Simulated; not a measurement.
Isolated molecules relaxed with PBE0-D4/def2-TZVP; ΔE leaves out vibrations. CBS: MP2 limit from def2 TZ/QZ plus the TZ coupled-cluster correction, frozen cores. This one scheme is used for every species. Functionals use def2-TZVPP. One conformer a species, not always the lowest.

`FC[SiH](F)S` + `F[SiH3]` → `F[SiH2][SiH](F)S` + `CF`  (formal exchange of groups at the Si–C bond)

```tsv
species	CAM-B3LYP energy (Eh)
`FC[SiH](F)S`	-928.05438
`F[SiH3]`	-391.22853
`F[SiH2][SiH](F)S`	-1179.52542
`CF`	-139.75693
```

Task: Work out ΔE.

Result: ΔE = (-1179.52542) + (-139.75693) − (-928.05438) − (-391.22853) = 0.00056 Eh = +1.5 kJ/mol. CCSD(T)/CBS gives -2.0 kJ/mol.

Task: What do rigid-rotor, harmonic-oscillator terms from PBE0-D4/def2-TZVP frequencies (298.15 K, 1 bar) make of the CCSD(T)/CBS value? (Best estimate.)

Result: The calculation gave: ΔZPE = +6.5 kJ/mol, ΔH = +6.0 kJ/mol, ΔS = 8 J/(mol·K), ΔG = +3.7 kJ/mol. Modes under 50 cm⁻¹ make the entropy rough.

Largest T1 diagnostic among the species: 0.012.

From BLYP to BHLYP (50 % exact exchange), in def2-TZVPP and without D4, ΔE moves by +5.6 kJ/mol. Leaving LDA and LC-ωPBE aside and taking each functional with its dispersion term where it has one, the values, not all of them listed here, spread over 18.4 kJ/mol, from PBE-D4 to ωB97M-V. LDA lies +5.3 kJ/mol from PBE without D4.

Wall times of runs on species here (5 to 9 atoms): PBE-D4/def2-TZVPP single point (4 runs), 0.65 to 2.5 s each; PBE0-D4/def2-TZVP vibrational analysis (4 runs), 7.5 s to 2.1 min each. They ran on 2 to 4 threads of Arm Neoverse V1 or Arm Neoverse V2 (where recorded). Some hosts were shared with other jobs. The program was a development build.
